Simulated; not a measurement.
Species: a nucleus of charge 13.9 with 12 electrons. Configuration: [Ne] 3s2.

Calculated with a radial shooting solver on a logarithmic mesh with Libxc functionals: scalar-relativistic Kohn-Sham, SCAN, spin-unpolarised, spherical densities, finite nucleus; meta-GGA in the generalised Kohn-Sham scheme; Fermi nuclear charge, rms radius 3.061 fm.

Energy parts (eV):
| part | energy |
|---|---|
| total | -7735.555 |
| kinetic | 7755.579 |
| electron-nucleus | -18237.156 |
| Hartree | 3293.522 |
| exchange-correlation | -547.500 |

Orbitals (lengths in bohr, moments of r in powers of bohr; r(max) is where P^2 peaks):
orbital	occ.	eigenvalue (eV)	r(max)	<r^4>	<r>
1s	2	-1788.990	0.07317	0.0007452	0.1121
2s	2	-160.1364	0.4572	0.2782	0.5700
2p	6	-114.8648	0.3919	0.3029	0.5408
3s	2	-27.2176	1.725	32.65	1.996

The highest occupied level is 3s at -27.218 eV. Summed over all electrons, <r^2> = 12.13 bohr^2, which gives a Langevin (diamagnetic) susceptibility term of -9.61 x 10^-6 cm^3/mol. The density falls to 0.001 e/bohr^3 at r = 3.47 bohr.

The calculation behind this took 0.11 s of wall time on one thread (processor not recorded).
